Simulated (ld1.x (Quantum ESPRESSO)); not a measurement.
lead (Pb): RRKJ pseudisation with PBE, fully relativistic reference atom.

ld1.x (Quantum ESPRESSO) 7.5 input, shortened:

```
&input
   title='Pb', zed=82., rel=2, dft='PBE', iswitch=3,
   config='[Xe] 4f14 5d10 6s2 6p1.5', rel_dist='average'
 /
 &inputp
   pseudotype=2, tm=.false., lloc=2,
   nlcc=.false.
 /
3
6S  1  0   2.00   0.00  1.95  1.95  0.0
6P  2  1   1.50   0.00  2.50  2.50  0.0
5D  3  2  10.00   0.00  1.05  1.05  0.0
 &test
   configts(1)='5d10 6s2 6p1.5'
 /
```

Open shells are filled in proportion to 2j + 1 (rel_dist='average').

All-electron outer shells of the reference configuration (PBE, scalar-relativistic, ld1.x):

| shell | level (eV) | outermost node (bohr) | outermost maximum (bohr) |
| --- | --- | --- | --- |
| 4f | -136.54 | – | 0.35 |
| 5p | -89.48 | 0.49 | 0.88 |
| 5d | -24.81 | 0.52 | 1.07 |
| 6s | -15.47 | 1.01 | 1.95 |
| 6p | -6.53 | 1.18 | 2.57 |

Question: Does the generator finish with these settings?

Answer: No. ld1.x (Quantum ESPRESSO) 7.5 stopped with "compute_chi: n is too large": the Bessel-function wave could not be built (negative determinant in compute_phi), and the routine for χ then failed on it.

Run time: the run behind this lasted 0.13 s of wall time on one thread (processor not recorded).
